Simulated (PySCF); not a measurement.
A series of related molecules.

All values: PBE0/pcSseg-1 (PySCF) at GFN2-xTB geometries, gas phase, one conformer each.

Question: Rank by LUMO energy, highest first.
A. `C=C[C@@H]1C[P@@]1(CO)=NC`
B. `C=C[C@@H]1C[P@@]1(CO)=N[SiH3]`
C. `C=C[C@H]1[P@](C1)(=N)CO`
D. `C=C[C@H]1[P@@](CO)(C1)=S`

Answer: C (-0.08 eV), A (-0.30 eV), B (-0.50 eV), D (-0.73 eV).

Question: Rank by the lowest Hirshfeld charge on any atom, lowest value first.
A. `C=C[C@@H]1C[P@@]1(CO)=N[SiH3]`
B. `C=C[C@@H]1C[P@@]1(CO)=NC`
C. `C=C[C@@H]1C[P@]1(=S)CO`
D. `C=C[C@@H]1C[P@@]1(=N)CO`

Answer: D (-0.387 e), A (-0.374 e), C (-0.305 e), B (-0.293 e).

Question: Rank by the highest IAO charge on any atom, highest value first.
A. `C=C[C@@H]1C[P@]1(=S)CO`
B. `C=C[C@@H]1C[P@@]1(CO)=NC`
C. `C=C[C@@H]1C[P@@]1(CO)=N[SiH3]`
D. `C=C[C@@H]1C[P@]1(=O)CO`

Answer: D (+1.424 e), C (+1.250 e), B (+1.227 e), A (+0.940 e).

All values together:

```csv
SMILES,formula,μ (D),HOMO (eV),LUMO (eV),lowest IAO charge (e),highest IAO charge (e),lowest Hirshfeld charge (e),highest Hirshfeld charge (e)
C=C[C@@H]1C[P@]1(=O)CO,C5H9O2P,3.36,-7.11,-0.39,-0.890 (O),+1.424 (P),-0.392 (O),+0.402 (P)
C=C[C@@H]1C[P@]1(=S)CO,C5H9OPS,3.69,-6.42,-0.73,-0.562 (S),+0.940 (P),-0.305 (S),+0.297 (P)
C=C[C@@H]1C[P@@]1(CO)=N[SiH3],C5H12NOPSi,3.26,-6.56,-0.50,-1.025 (N),+1.250 (P),-0.374 (N),+0.386 (P)
C=C[C@@H]1C[P@@]1(=N)CO,C5H10NOP,2.84,-6.29,-0.08,-0.956 (N),+1.250 (P),-0.387 (N),+0.370 (P)
C=C[C@@H]1C[P@@]1(CO)=NC,C6H12NOP,2.61,-5.92,-0.30,-0.774 (N),+1.227 (P),-0.293 (N),+0.369 (P)
```

Conformers: `[CH2:1]=[CH:2][C@@H:3]1[CH2:4][P@:5]1(=[O:6])[CH2:7][OH:8]` with C1–C2–C3–C4 133°, C4–P5–C7–O8 100°, P5–C7–O8–H 48°; `[CH2:1]=[CH:2][C@@H:3]1[CH2:4][P@:5]1(=[S:6])[CH2:7][OH:8]` with C1–C2–C3–C4 -154°, C4–P5–C7–O8 101°, P5–C7–O8–H 54°; `[CH2:1]=[CH:2][C@@H:3]1[CH2:4][P@@:5]1([CH2:6][OH:7])=[N:8][SiH3:9]` with C1–C2–C3–C4 15°, C4–P5–C6–O7 123°, P5–C6–O7–H 35°; `[CH2:1]=[CH:2][C@@H:3]1[CH2:4][P@@:5]1(=[NH:6])[CH2:7][OH:8]` with C1–C2–C3–C4 -149°, C4–P5–C7–O8 -110°, P5–C7–O8–H -43°; `[CH2:1]=[CH:2][C@@H:3]1[CH2:4][P@@:5]1([CH2:6][OH:7])=[N:8][CH3:9]` with C1–C2–C3–C4 -151°, C4–P5–C6–O7 117°, P5–C6–O7–H 40°.

Timing: 5 timed runs behind this (PBE0/pcSseg-1 NMR shielding; inputs of 17 to 21 atoms) took 42 s to 2.1 min of wall time each (median 1.9 min), on one thread of Arm Neoverse V1 or Intel Xeon Platinum 8259CL (where recorded). Some hosts were shared with other jobs.
